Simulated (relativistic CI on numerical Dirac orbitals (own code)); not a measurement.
# U³⁺: 5f valence photoemission

Computed with this model: Dirac-Coulomb-Breit CI, separate exchange-only KLI orbitals for each configuration, model QED, valence Slater integrals scaled by 0.9, multiplet model of photoemission in the sudden approximation; configurations [Rn] 5f3 → [Rn] 5f2; 80 K; Lorentzian 0.2 eV and Gaussian 0.3 eV FWHM. Energies are those of the free ion, without screening or charge transfer. The energies are binding energies and can lie tens of eV above those of solids. S is read from ⟨S²⟩ = S(S + 1).

Computed curve for free ion, scaled to 100 at the maximum (points under 2 are left out and the grid is thinned):

| Energy (eV) | Intensity |
| --- | --- |
| 30.0 | 2.0 |
| 30.1 | 2.5 |
| 30.2 | 3.2 |
| 30.3 | 4.3 |
| 30.4 | 6.0 |
| 30.5 | 9.1 |
| 30.6 | 15.7 |
| 30.7 | 30.1 |
| 30.8 | 56.4 |
| 30.9 | 87.3 |
| 31.0 | 100.0 |
| 31.1 | 82.8 |
| 31.2 | 52.8 |
| 31.3 | 31.5 |
| 31.4 | 24.6 |
| 31.5 | 28.8 |
| 31.6 | 37.1 |
| 31.7 | 39.6 |
| 31.8 | 31.9 |
| 31.9 | 20.3 |
| 32.0 | 12.1 |
| 32.1 | 8.3 |
| 32.2 | 6.4 |
| 32.3 | 4.9 |
| 32.4 | 3.5 |
| 32.5 | 2.5 |

The ground state has S = 1.41, and the centroid lies at 31.19 eV.
